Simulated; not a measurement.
Reactions of C₃H₁₀Sn (`C[CH](C)[SnH3]`).

Isolated molecules relaxed with PBE0-D4/def2-TZVP; ΔE leaves out vibrations. CBS: MP2 limit from def2 TZ/QZ plus the TZ coupled-cluster correction, frozen cores. Double bonds are as drawn, so ΔE can hold a change between cis and trans. def2 core potentials past Kr. For Ga, Sn outer-core shells are correlated without core-valence functions, which leaves a few kJ/mol of doubt a bond. Scalar relativity is left out up to krypton. Each species was taken in one conformer, which may not be the lowest.

```tsv
reaction	MP2/CBS(def2) (kJ/mol)
`C[CH](C)[SnH3]` + `[OH][Ga]([SH])[O][SiH3]` → `C[O][Ga]([SH])[O][SiH3]` + `C[CH2][SnH3]`	69
`C[CH](C)[SnH3]` + `C=CC(C)=O` → `C=[CH][SnH3]` + `CC(=O)C(C)C`	6
`C[CH](C)[SnH3]` + `C=[C]1[CH2][AlH]1` → `[SnH3]/[CH]=[C]1\[CH2][AlH]1` + `CCC`	-20
`C[CH](C)[SnH3]` → `[CH3][SnH]([CH3])[CH3]`	-81
`C[CH](C)[SnH3]` + `N=C[SiH3]` → `C/N=C\[SiH3]` + `C[CH2][SnH3]`	21
```

**Question.** Give the CCSD(T)/CBS values in the same order. (An estimate is asked.)

**Answer.** The program gave: 61, 4, -19, -74, 19 kJ/mol.

Largest T1 diagnostic: 0.014, for `[SnH3]/[CH]=[C]1\[CH2][AlH]1`.

Wall times of runs on species here: PBE0-D4/def2-TZVP vibrational analysis (10 runs), 52 s to 3.5 min each. They ran on 2 to 4 threads of Arm Neoverse V1 or Arm Neoverse V2 (where recorded). Some shared hosts; development build.
